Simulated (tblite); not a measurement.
Compound: C6H4O.
Numbering: `[CH:1]#[C:2][C:3]#[C:4][C:5]([CH3:6])=[O:7]` (hydrogens: H8 on C1; H9, H10, H11 on C6)

Level: GFN2-xTB in tblite, geometry and Hessian alike; calculated harmonic values, unscaled, isolated species. The method is semi-empirical: single wavenumbers can be off by several per cent or more.

Harmonic wavenumbers (cm⁻¹): 77.0, 90.5, 107.9, 179.7, 229.7, 371.7, 383.4, 403.0, 544.5, 560.5, 638.8, 651.1, 663.6, 965.5, 985.2, 1048.3, 1235.2, 1365.4, 1448.2, 1450.8, 1731.5, 2202.8, 2294.0, 3020.0, 3027.7, 3055.0, 3400.8.

A = 10148, B = 1123, C = 1018 MHz; mass 92.026 u (most abundant isotopes); point group Cs, symmetry number 1.

Task: Zero-point energy?

Result: ½Σν̃ = 16066 cm⁻¹ = 192.19 kJ/mol.

Task: Entropy at 200 K, 1 bar (ideal gas, RRHO, classical rotation)?

Result: Translation 156.95, rotation 110.99, vibration 57.05: S = 325.0 J/(mol K).

Task: And Cp and H(200 K) − H(0)?

Result: Cp = 96.28 J/(mol K), of which vibrations give 63.02 (their classical limit is 27 R = 224.5); H(200 K) − H(0) = 13.07 kJ/mol without the zero-point energy, 6.41 from vibrations.

Task: How do the functions run with temperature in this model?

Result: 
| T (K) | S (J/(mol K)) | Cp (J/(mol K)) | H − H(0) (kJ/mol) | G − H(0) (kJ/mol) | ln q(vib) |
| --- | --- | --- | --- | --- | --- |
| 150 | 299.4 | 82.1 | 8.60 | -36.31 | 2.04 |
| 250 | 347.9 | 109.0 | 18.20 | -68.76 | 3.96 |
| 298.15 | 368.0 | 120.0 | 23.72 | -86.01 | 4.87 |
| 400 | 406.2 | 139.7 | 36.98 | -125.48 | 6.73 |
| 600 | 468.6 | 168.3 | 67.97 | -213.18 | 10.11 |
| 900 | 542.6 | 196.6 | 123.03 | -365.32 | 14.58 |

q(vib) and H(0) count from the zero-point level.

Task: What must be added to the electronic energy to get the Gibbs energy at 200 K and 1 bar?

Result: ZPE + [H(200 K) − H(0)] − T·S = 192.19 + 13.07 − 65.00 = 140.26 kJ/mol.

Hindered rotation and anharmonicity are outside this model.

The GFN2-xTB harmonic vibrations run behind this (11 atoms in its input) needed 0.31 s of wall time on one thread of Arm Neoverse N1. The host was shared, so the time is rough.
